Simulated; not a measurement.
Geometry optimisation, RHF/def2-SVPD.

The input (input.yaml):

```yaml
crystal:
  periodic: [false, false, false]
  atoms:
    - { symbol: "N", position_ang: [-0.456, 1.3432, -0.0312] }
    - { symbol: Si, position_ang: [0.6381, 0.1613, -0.6668] }
    - { symbol: Ga, position_ang: [0.658, -1.4318, 1.0737] }
    - { symbol: O, position_ang: [-1.1932, -1.8858, 0.6054] }
    - { symbol: H, position_ang: [-0.0736, 1.7816, 0.8032] }
    - { symbol: H, position_ang: [-0.5362, 2.1731, -0.7502] }
    - { symbol: H, position_ang: [1.9684, 0.8007, -0.9276] }
    - { symbol: H, position_ang: [0.1516, -0.3966, -1.917] }
    - { symbol: H, position_ang: [0.9129, -1.2704, 0.8119] }
    - { symbol: H, position_ang: [-1.9869, -1.3263, 1.0014] }
basis:
  gaussian: { orbitals: def2-SVPD }
hamiltonian:
  xc: hf
relax:
  f_tol: 0.015
  max_steps: 40
output:
  orbitals: {}
```

Command:

```bash
$ dft run input.yaml --threads 2 --pin off --max-ram 3072MiB --backend cpu --events-out ev --progress --plain --runs-dir out
```

Task: Where does it end, and by what steps?

Result: The run ended unconverged. After 39 steps the energy has fallen by 138.259 eV; Ga3 moved furthest, 2.33 Å. The start is strongly strained (largest force component 585 eV/Å), so its close contacts needn't be bonds. Parted: Si2–Ga3 (2.36 → 4.94 Å), Ga3–H9 (0.40 → 4.52 Å). Joined: Si2–H9 (2.08 → 1.49 Å).

```json
{"step": "0", "energy less start (eV)": "0.0000", "largest force component (eV/Å)": "584.844", "accepted": "yes"}
{"step": "2", "energy less start (eV)": "-123.6652", "largest force component (eV/Å)": "35.230", "accepted": "yes"}
{"step": "4", "energy less start (eV)": "-129.5383", "largest force component (eV/Å)": "22.009", "accepted": "yes"}
{"step": "6", "energy less start (eV)": "-133.0842", "largest force component (eV/Å)": "12.762", "accepted": "yes"}
{"step": "8", "energy less start (eV)": "-135.8298", "largest force component (eV/Å)": "5.305", "accepted": "yes"}
{"step": "10", "energy less start (eV)": "-136.9371", "largest force component (eV/Å)": "2.454", "accepted": "yes"}
{"step": "12", "energy less start (eV)": "-137.8283", "largest force component (eV/Å)": "1.208", "accepted": "yes"}
{"step": "14", "energy less start (eV)": "-138.0732", "largest force component (eV/Å)": "0.280", "accepted": "yes"}
{"step": "16", "energy less start (eV)": "-138.1510", "largest force component (eV/Å)": "0.135", "accepted": "yes"}
{"step": "18", "energy less start (eV)": "-138.1667", "largest force component (eV/Å)": "0.441", "accepted": "yes"}
{"step": "20", "energy less start (eV)": "-138.1879", "largest force component (eV/Å)": "0.377", "accepted": "yes"}
{"step": "22", "energy less start (eV)": "-138.2201", "largest force component (eV/Å)": "0.463", "accepted": "yes"}
{"step": "24", "energy less start (eV)": "-138.1920", "largest force component (eV/Å)": "1.712", "accepted": "no"}
{"step": "26", "energy less start (eV)": "-138.2504", "largest force component (eV/Å)": "0.265", "accepted": "yes"}
{"step": "28", "energy less start (eV)": "-138.2547", "largest force component (eV/Å)": "0.163", "accepted": "yes"}
{"step": "30", "energy less start (eV)": "-138.2545", "largest force component (eV/Å)": "0.233", "accepted": "no"}
{"step": "32", "energy less start (eV)": "-138.2574", "largest force component (eV/Å)": "0.118", "accepted": "yes"}
{"step": "34", "energy less start (eV)": "-138.2584", "largest force component (eV/Å)": "0.033", "accepted": "yes"}
{"step": "36", "energy less start (eV)": "-138.2588", "largest force component (eV/Å)": "0.033", "accepted": "yes"}
{"step": "38", "energy less start (eV)": "-138.2591", "largest force component (eV/Å)": "0.056", "accepted": "yes"}
{"step": "39", "energy less start (eV)": "-138.2594", "largest force component (eV/Å)": "0.056", "accepted": "yes"}
```

```xyz
10
Properties=species:S:1:pos:R:3
N -0.152 1.237 0.023
Si 1.133 0.550 -0.899
Ga -0.937 -2.586 2.310
O -1.527 -1.485 0.989
H -0.117 2.174 0.365
H -0.787 0.650 0.529
H 1.888 1.664 -1.526
H 0.602 -0.346 -1.957
H 2.095 -0.262 -0.100
H -2.116 -1.648 0.269
```

The run took 2.2 min on 2 threads of Arm Neoverse V2, on a shared host, peak memory 0.44 GiB.
